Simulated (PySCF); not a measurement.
# Electronic structure of Rn (radon, neutral) at the CAM-B3LYP level

Configuration: [Xe] 4f14 5d10 6s2 6p5 7s1, high-spin 3P determinant (an excited configuration). Computed with PySCF 2.14 in aug-cc-pVTZ-PP with one added diffuse shell each of d, f type with ECP60MDF (6s5p5d3f, 67 functions), with a scalar-relativistic core potential.

- Total energy: -288.4021 hartree
- One-electron energy: -496.3002 hartree
- Hartree (Coulomb) energy: 228.3940 hartree
- Exchange-correlation energy: -20.4960 hartree
- ⟨S²⟩: 2.0020
- ⟨L²⟩: 2.095
- Sum of ⟨r⟩: 38.47 bohr
- Sum of ⟨r²⟩: 87.54 bohr²
- Traceless quadrupole moment −½Σ⟨3z² − r²⟩ along its main axis: -0.539 e·bohr²

```
shell  electrons  mean orbital energy (hartree)  spread (hartree)  rms radius, mean of both spins (bohr)
 5s α          1                       -7.73617                 0                                  0.826
 5s β          1                       -7.73013                 0                                  0.826
 5p α          3                       -5.11632           0.02495                                  0.931
 5p β          3                       -5.11123           0.01672                                  0.931
 5d α          5                       -1.99317           0.02858                                   1.15
 5d β          5                       -1.98616           0.01857                                   1.15
 6s α          1                       -1.07886                 0                                   1.97
 6s β          1                       -1.03704                 0                                   1.97
 6p α          3                       -0.49668           0.04199                                   2.54
 6p β          2                       -0.46866                 0                                   2.54
 7s α          1                       -0.11430                 0                                   5.27
```

Energies and moments cover only the electrons outside the core potential. Spin-orbit coupling, absent here, splits the open shell strongly. The outer electron is Rydberg-like, and this basis confines it to a smaller radius and binds it less than a complete one would.
